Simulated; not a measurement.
# Energy profile

The step: CH₅B ([BH2][CH3]) + CH₄O ([CH3][OH]) → CH₅BO ([BH2][O][CH3]) + CH₄; bonds formed: C2–H5; dative contacts that become bonds: B1–O6; bonds broken: B1–C2, H5–O6 (atoms numbered as in the saddle structure below).

```json
{"atom": "B1", "x (Å)": "-0.3903", "y (Å)": "-0.6862", "z (Å)": "0.5854"}
{"atom": "C2", "x (Å)": "-0.6913", "y (Å)": "0.9925", "z (Å)": "1.1029"}
{"atom": "H3", "x (Å)": "-1.3616", "y (Å)": "-1.3258", "z (Å)": "0.8713"}
{"atom": "H4", "x (Å)": "0.6723", "y (Å)": "-1.0148", "z (Å)": "1.0377"}
{"atom": "H5", "x (Å)": "-0.5226", "y (Å)": "0.5027", "z (Å)": "-0.1738"}
{"atom": "O6", "x (Å)": "-0.3246", "y (Å)": "-0.4464", "z (Å)": "-0.9564"}
{"atom": "C7", "x (Å)": "0.9702", "y (Å)": "-0.4587", "z (Å)": "-1.5230"}
{"atom": "H8", "x (Å)": "-0.7345", "y (Å)": "0.6375", "z (Å)": "2.1347"}
{"atom": "H9", "x (Å)": "-1.6557", "y (Å)": "1.4619", "z (Å)": "0.8944"}
{"atom": "H10", "x (Å)": "0.1092", "y (Å)": "1.7353", "z (Å)": "1.0592"}
{"atom": "H11", "x (Å)": "1.6474", "y (Å)": "0.2251", "z (Å)": "-0.9985"}
{"atom": "H12", "x (Å)": "0.8933", "y (Å)": "-0.1563", "z (Å)": "-2.5687"}
{"atom": "H13", "x (Å)": "1.3882", "y (Å)": "-1.4668", "z (Å)": "-1.4651"}
```

Electronic energies by CCSD(T) at an estimated basis limit (MP2 extrapolated from triple and quadruple zeta, plus CCSD(T) − MP2 in triple zeta), on PBE0-D4/def2-TZVP structures; C$_{2}$H$_{9}$BO, closed shell; no counterpoise correction. Basis: def2-TZVPP and def2-QZVPP; cores frozen in the correlated methods. Extrapolation: Hartree–Fock as exp(−7.88 √X), correlation as X^−2.97.

(1) Give the profile in kJ/mol, counted from the separated reactants. (Judge from chemistry; the value comes from the calculation.)

The T1 diagnostic stays at or below 0.014.

Answers

(1) The calculation gives:
```json
{"point": "separated: CH$_{5}$B (linked as [BH2][CH3]; B1, C2, H3, H4, H8, H9, H10; singlet) + CH$_{4}$O (linked as [CH3][OH]; H5, O6, C7, H11, H12, H13; singlet)", "kJ/mol": "0.0"}
{"point": "start structure", "kJ/mol": "-64.6"}
{"point": "saddle", "kJ/mol": "60.9"}
{"point": "end structure", "kJ/mol": "-158.4"}
{"point": "separated: CH$_{5}$BO (linked as [BH2][O][CH3]; B1, H3, H4, O6, C7, H11, H12, H13; singlet) + CH$_{4}$ (C2, H5, H8, H9, H10; singlet)", "kJ/mol": "-153.2"}
```

The step is the kind of ligand exchange by which a precursor binds to a hydroxyl group, or is hydrolysed, in atomic layer deposition of oxides.

For scale, one of the runs: CCSD(T)/def2-TZVPP, 250 basis functions, launched by `dft run in.yaml --threads 4 --pin off --events-out ev --progress --plain --max-ram 9574MiB`. The run took 39 s on 4 CPU threads of an Intel Xeon 6975P-C (shared host), with 6.2 GiB of host memory at its peak.
